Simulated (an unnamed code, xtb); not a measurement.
# Relative energy of two conformers of CH7B2O+

We compare a, `B[OH+]BC`, a singlet, with b, `B[OH+]BC`, a singlet. Both are isolated ions in the gas phase, relaxed with PBE0-D3(BJ)/def2-SVP.

a (Å):

```xyz
11

C     1.0492   -1.2617    0.0977
B    -2.0574   -0.5264    0.7066
B     0.4586    0.1366    0.0855
O    -0.9826    0.3730    0.3786
H    -3.1070    0.0134    0.8829
H    -1.2357    1.3150    0.3384
H    -1.7700   -1.6796    0.7609
H     0.9979    1.1816   -0.1388
H     0.3948   -2.1106    0.3257
H     1.5328   -1.4238   -0.8851
H     1.9005   -1.2534    0.8057
```

b (Å):

```yaml
atoms:
  - { symbol: C, position_ang: [0.1232, 1.8664, -1.6421] }
  - { symbol: B, position_ang: [-1.5761, -1.1981, 0.1948] }
  - { symbol: B, position_ang: [-0.2571, 0.4111, -1.4126] }
  - { symbol: O, position_ang: [-1.0903, 0.0890, -0.2326] }
  - { symbol: H, position_ang: [-1.2557, -2.1085, -0.5038] }
  - { symbol: H, position_ang: [0.0034, -0.5725, -2.0388] }
  - { symbol: H, position_ang: [-2.2328, -1.1719, 1.1909] }
  - { symbol: H, position_ang: [-1.3398, 0.8522, 0.3246] }
  - { symbol: H, position_ang: [-0.2387, 2.6107, -0.9178] }
  - { symbol: H, position_ang: [-0.2145, 2.1558, -2.6555] }
  - { symbol: H, position_ang: [1.2262, 1.9301, -1.7041] }
```

Energies in hartree; the thermal terms are from PBE0-D3(BJ)/def2-SVP harmonic frequencies (ideal gas, rigid rotor, one conformer each, 400 K, 1 atm) and include the zero-point energy:

```
                              a           b
E, CCSD(T)/def2-SVP  −166.395025  −166.397073
    E, MP2/def2-SVP  −166.333103  −166.335179
  E, MP2/def2-TZVPP  −166.640763  −166.642882
  zero-point energy     0.087734     0.087639
       H(400 K) − E     0.098896     0.098758
       G(400 K) − E     0.046277     0.046751
```

Question: Correct the CCSD(T) difference for the basis set by the MP2 change, then work out ΔE, ΔE₀, ΔH and ΔG for a → b in kJ/mol (1 Eh = 2625.50 kJ/mol) and the equilibrium ratio [b]/[a].

Answer: 1. Differences b − a: CCSD(T) −0.002048, MP2 in the small set −0.002076, MP2 in the large set −0.002119 Eh.
2. ΔE = −0.002048 + (−0.002119 − (−0.002076)) = −0.002091 Eh = −5.49 kJ/mol.
3. ΔE₀ = ΔE + ΔZPE = −0.002091 + (−0.000095) Eh = −5.74 kJ/mol.
4. ΔH = ΔE + (−0.000138) Eh = −5.85 kJ/mol.
5. ΔG = ΔE + (+0.000474) Eh = −4.25 kJ/mol, so ΔS = (ΔH − ΔG)/T = −4.0 J/(mol K).
6. kT = 1.2667 mEh, so K = [b]/[a] = exp(−ΔG/kT) = exp(+1.28) ≈ 3.6.

Structure b is favoured at this temperature. An error of 4 kJ/mol in ΔG would change K by a factor of 3.3. Mirror images and further conformers aren't counted.

Other levels gave ΔE = −5.1 (PBE0-D3(BJ)/def2-SVP); −6.8 (HF/def2-SVP); −5.5 (MP2/def2-SVP); −5.4 (CCSD(T)/def2-SVP) kJ/mol. The correlated steps freeze 4 core orbitals. Programs: unnamed code.

The unnamed code was a development build.
